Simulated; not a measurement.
Calculated with an electronic-structure code (gas phase, PBE0-D4/def2-TZVP geometries, no zero-point term in ΔE). CCSD(T)/CBS is the MP2 limit (def2-TZVPP, def2-QZVPP) plus CCSD(T) − MP2 in def2-TZVPP, frozen cores. This one scheme is used for every species. DFT in def2-TZVPP. B3LYP here is the variant with VWN-RPA as its local correlation; programs differ in this. Elements past krypton have def2 core potentials. For I, In outer-core shells are correlated without core-valence functions, which leaves a few kJ/mol of doubt a bond. Each species was taken in one conformer, which may not be the lowest.

`C=[C](I)[In]([OH])[Cl]` + `CCl` → `[OH][In]([Cl])[Cl]` + `C=C(C)I`  (formal exchange of groups at the In–C bond)

```csv
level,ΔE (kJ/mol),difference from CCSD(T)/CBS
r2SCAN-D4,-156.2,-8.2
PBE0-D4,-153.8,-5.8
B3LYP-D4,-151.1,-3.1
ωB97X-V,-153.7,-5.7
B2PLYP,-152.2,-4.2
PBE,-148.3,-0.3
B3LYP,-154.0,-6.0
CCSD/def2-TZVPP,-151.2,-3.2
CCSD(T)/def2-TZVPP,-147.3,0.7
CCSD/CBS(def2),-151.9,-3.9
CCSD(T)/CBS,-148.0,0
```

Largest T1 diagnostic among the species: 0.014.

From PBE to PBE0 (25 % exact exchange), in def2-TZVPP and without D4, ΔE moves by −7.2 kJ/mol. In def2-TZVPP, CCSD(T) changes the Hartree–Fock value by +24.0 kJ/mol (the triples alone add +3.9 kJ/mol) and MP2 changes it by +23.0 kJ/mol.

CCSD(T)/CBS has its own doubt, a few kJ/mol and more with outer-core shells, so smaller differences from it don't rank the levels.

Wall times of runs on species here (5 to 9 atoms): PBE0-D4/def2-TZVPP single point (4 runs), 1.3 to 3.6 s each on 2 to 4 threads, plus one NVIDIA H100 GPU for one of the runs; PBE0-D4/def2-TZVP vibrational analysis (3 runs), 16 to 96 s each on 2 threads, plus one NVIDIA H100 GPU for one of the runs. They ran on AMD EPYC 7R13 or Arm Neoverse V1 (where recorded). Some hosts and some GPUs were shared, and the program was a development build.
